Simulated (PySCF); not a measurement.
Choosing a molecule for a target property.

Each SMILES stands for a single optimised conformer of the isolated species, non-relativistic unless stated; the electronic structure was computed with PySCF and density fitting.

The conformers computed, where there is a choice (atom-mapped SMILES and torsion angles):
- `[CH3:1]/[C:2](=[CH:3]/[CH2:4][C:5]([F:6])([F:7])[F:8])[CH2:9][F:10]`: C2–C3–C4–C5 -121°, C3–C4–C5–F6 -178°, C1–C2–C9–F10 129°

The conformers of `C[P@@]1(=O)CCC[C@@H]1[SiH3]`, `C[SiH2]P1CCOCC1`, `CC(=O)C1CCCCC1` and `CC[C@@H]1CC=C(CO)C1` aren't listed.

Question: Wanted: HOMO energy above -7 eV (PBE0/pcSseg-1) and HOMO–LUMO gap below 7.1 eV (PBE0/pcSseg-1), at GFN2-xTB geometries. Which candidate meets both?
A. `Clc1ccncn1`
B. `C1=C(C[C@@H](C1)CC)CO`
C. `C[SiH2]P1CCOCC1`
D. `C/C(=C/CC(F)(F)F)CF`
E. `C[P@@]1(=O)CCC[C@@H]1[SiH3]`
F. `CC(=O)C1CCCCC1`

Answer: C. Computed values:
| species | HOMO energy | HOMO–LUMO gap |
| --- | --- | --- |
| Clc1ccncn1 | -7.90 eV | 6.34 eV |
| C/C(=C/CC(F)(F)F)CF | -7.61 eV | 7.30 eV |
| C[P@@]1(=O)CCC[C@@H]1[SiH3] | -7.42 eV | 8.08 eV |
| CC(=O)C1CCCCC1 | -7.08 eV | 6.72 eV |
| C1=C(C[C@@H](C1)CC)CO | -6.80 eV | 7.43 eV |
| C[SiH2]P1CCOCC1 | -6.66 eV | 6.96 eV |

Timing: 6 timed runs behind this (PBE0/pcSseg-1 NMR shielding; inputs of 10 to 23 atoms) took 12 s to 2.3 min of wall time each (median 48 s), on one thread of Arm Neoverse V1 or Intel Xeon at 2.5 GHz (where recorded). Some hosts were shared with other jobs, which can slow a run.
